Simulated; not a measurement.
Species: Fe XXII. Configuration: [He] 2s2 2p1. All-electron calculation, Dirac Kohn-Sham, RPBE, spin-unpolarised, spherical densities, finite nucleus; open shells fill j = l - 1/2 first; Fermi nuclear charge, rms radius 3.7377 fm. Program: a radial shooting solver on a logarithmic mesh with Libxc functionals.

Normalised radial functions P(r) = r R(r) (large component), r in bohr:

| r | 2s1/2 |
|---|---|
| 0.002688 | 0.2300 |
| 0.003336 | 0.2794 |
| 0.00414 | 0.3380 |
| 0.005138 | 0.4067 |
| 0.006377 | 0.4861 |
| 0.007978 | 0.5795 |
| 0.009901 | 0.6790 |
| 0.01229 | 0.7846 |
| 0.01525 | 0.8903 |
| 0.01893 | 0.9866 |
| 0.02368 | 1.0612 |
| 0.02939 | 1.0886 |
| 0.03648 | 1.0469 |
| 0.04527 | 0.9085 |
| 0.05618 | 0.6476 |
| 0.06973 | 0.2500 |
| 0.08724 | -0.2964 |
| 0.1083 | -0.9039 |
| 0.1344 | -1.4983 |
| 0.1668 | -1.9540 |
| 0.207 | -2.1453 |
| 0.2569 | -2.0058 |
| 0.3214 | -1.5617 |
| 0.3989 | -1.0073 |
| 0.495 | -0.5174 |
| 0.6144 | -0.2009 |
| 0.7625 | -0.0554 |
| 0.9464 | -0.0101 |
| 1.184 | -0.0010 |
| 1.469 | -0.0001 |
| 1.824 | 0.0000 |

2s1/2: eigenvalue -1809.9 eV, 1 radial node at r = 0.0777 bohr, <r> = 0.245 bohr, 90 % of the charge inside 0.375 bohr.

Cost: the run behind this took 0.06 s on one thread (processor not recorded).
